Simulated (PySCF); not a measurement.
Compound: CH10GeOSi2.
Cartesian coordinates in Å at the PBE0-D3(BJ)/def2-SVP level; atoms count from 1:
```xyz
15
CH10GeOSi2 angstrom
C     -0.5473    2.4081   -0.0654
O      0.4389    1.4170   -0.1438
Si     0.2652   -0.1315    0.4662
Si     2.2121   -1.2942   -0.1132
Ge    -1.6591   -1.2295   -0.4401
H     -1.5050    2.0815   -0.5133
H     -0.7469    2.7109    0.9791
H     -0.2010    3.2948   -0.6175
H      0.1061   -0.0937    1.9606
H      2.1609   -2.6561    0.5050
H      3.4344   -0.5845    0.3727
H      2.2933   -1.4474   -1.5982
H     -1.6952   -2.6826    0.0754
H     -2.9811   -0.5486   -0.0324
H     -1.5925   -1.2649   -1.9793
```

Theory: PySCF, PBE0-D3(BJ)/def2-SVP geometry optimisation, gas phase.

Take the most abundant isotopes and a rigid rotor. The values belong to one conformer with, in the numbering `[CH3:1][O:2][Si@H:3]([SiH3:4])[GeH3:5]`, C1–O2–Si3–Si4 177°.

(1) Give the principal moments of inertia and the rotational constants in cm⁻¹.

(2) Classify the top.

(3) What does the inertial defect say?

(4) List the rotational levels J(Ka,Kc) to J = 5 (MHz).

(5) Predict some low-J microwave lines.

(6) Estimate the classical rotational partition function at 10 K, 25 K and 50 K.

Answers

(1) Ia = 278.82, Ib = 407.04, Ic = 642.57 u·Å²; 505379 MHz·u·Å²/I gives 1813, 1242 and 786.5 MHz, that is A = 0.06046, B = 0.04142, C = 0.02623 cm⁻¹.

(2) An asymmetric top; Ray's κ = -0.113.

(3) Not planar: Δ = Ic − Ia − Ib = -43.29 u·Å². For a rigid frame Δ = −2 Σ m c², so Σ m c² = 21.65 u·Å² lies off the ab plane: 11.83 from hydrogen and 9.81 from heavier atoms. The atom farthest from that plane is 2.01 Å away.

(4) Above 0(0,0):
J = 1: 1(0,1) 2028, 1(1,1) 2599, 1(1,0) 3054
J = 2: 2(0,2) 5900, 2(1,2) 6200, 2(1,1) 7565, 2(2,1) 9278, 2(2,0) 9462
J = 3: 3(0,3) 11387, 3(1,3) 11503, 3(1,2) 14182, 3(2,2) 15363, 3(2,1) 16144, 3(3,1) 19454, 3(3,0) 19505
J = 4: 4(0,4) 18406, 4(1,4) 18443, 4(1,3) 22674, 4(2,3) 23326, 4(2,2) 25189, 4(3,2) 27829, 4(3,1) 28148, 4(4,1) 33206, 4(4,0) 33218
J = 5: 5(0,5) 26970, 5(1,5) 26981, 5(1,4) 32781, 5(2,4) 33064, 5(2,3) 36418, 5(3,3) 38249, 5(3,2) 39273, 5(4,2) 43750, 5(4,1) 43847, 5(5,1) 50570, 5(5,0) 50572

(5) The dipole components are |μa| = 0.51 D, |μb| = 0.88 D, |μc| = 0.35 D. The squared components, which scale the intensities, stand as 0.34 : 1.00 : 0.16 (a : b : c). Some lines, for components of 0.1 D or more:

| type | branch | J(Ka,Kc) | MHz | lower level (cm⁻¹) |
| --- | --- | --- | --- | --- |
| a | Q | 1(1,0) ← 1(1,1) | 455 | 0.087 |
| c | Q | 1(1,1) ← 1(0,1) | 571 | 0.068 |
| b | Q | 1(1,0) ← 1(0,1) | 1026 | 0.068 |
| a | Q | 2(1,1) ← 2(1,2) | 1365 | 0.207 |
| b | Q | 2(1,1) ← 2(0,2) | 1665 | 0.197 |
| c | Q | 2(2,1) ← 2(1,1) | 1713 | 0.252 |
| b | Q | 2(2,0) ← 2(1,1) | 1897 | 0.252 |
| a | R | 1(0,1) ← 0(0,0) | 2028 | 0.000 |
| b | R | 1(1,1) ← 0(0,0) | 2599 | 0.000 |
| c | R | 1(1,0) ← 0(0,0) | 3054 | 0.000 |
| b | Q | 2(2,1) ← 2(1,2) | 3078 | 0.207 |
| b | R | 2(0,2) ← 1(1,1) | 3301 | 0.087 |
| a | R | 2(1,2) ← 1(1,1) | 3601 | 0.087 |
| a | R | 2(0,2) ← 1(0,1) | 3872 | 0.068 |
| b | R | 2(1,2) ← 1(0,1) | 4172 | 0.068 |
| a | R | 2(1,1) ← 1(1,0) | 4511 | 0.102 |
| c | R | 2(1,1) ← 1(0,1) | 5537 | 0.068 |
| b | R | 2(2,1) ← 1(1,0) | 6224 | 0.102 |
| c | R | 2(2,0) ← 1(1,0) | 6408 | 0.102 |
| c | R | 2(2,1) ← 1(1,1) | 6679 | 0.087 |
| b | R | 2(2,0) ← 1(1,1) | 6863 | 0.087 |

(6) Point group C1, symmetry number σ = 1; q = (√π/σ)·√((kT/h)³/(ABC)), k/h = 20836.6 MHz/K: 4010 at 10 K, 15800 at 25 K, 44800 at 50 K.

No frequency check. No vibrational averaging or centrifugal distortion is included, and the geometry carries the error of its method. A rigid rotor knows nothing of internal rotation, which can split or shift real lines.

Time and hardware: the PBE0-D3(BJ)/def2-SVP geometry optimisation behind this (15 atoms in its input) took 2.1 min on one thread of Arm Neoverse N1, with a peak memory of 0.57 GiB. The host was shared, so the time is rough.
